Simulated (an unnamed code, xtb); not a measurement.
One start relaxed at several levels (xtb for GFN2-xTB, else the unnamed code in def2-TZVP; the unnamed code runs restricted): GeF3(OH), start shape: trigonal monopyramidal, F at the apex.

```xyz
6

Ge    -0.3839     0.1058    -0.1487
F      0.1694     1.2785     1.0857
F     -0.4783     1.4228    -1.3575
F     -1.8089    -0.2856     0.8618
O      1.2129    -0.8668     0.0598
H      1.2891    -1.6547    -0.5010
```
Charge 0, spin multiplicity 1.

Bonds are judged by distance (1.2 times the sum of covalent radii, 1.32 for bridging hydrogen, 1.5 where pieces are held stiffly; atoms across a flat four-ring of two O, N, S or halogen bridges, and doubly bridged s-block atoms, are not joined).

```
level                first stationary point  lowering from it (kcal/mol)          final structure  point group  F–Ge bonds (Å)  Ge–O bonds (Å)  O–H bonds (Å)  lowest mode (cm⁻¹)  rough cost (core-s, shared machine)
-------------------  ----------------------  ---------------------------  -----------------------  -----------  --------------  --------------  -------------  ------------------  -----------------------------------
GFN2-xTB                            minimum                          0.0  same bonds, tetrahedral           Cs  1.673 to 1.692           1.676          0.959                 100                                    -
B3LYP (VWN5)-D3(BJ)                 minimum                          0.0  same bonds, tetrahedral           Cs  1.705 to 1.714           1.739          0.965                  80                                  200
```
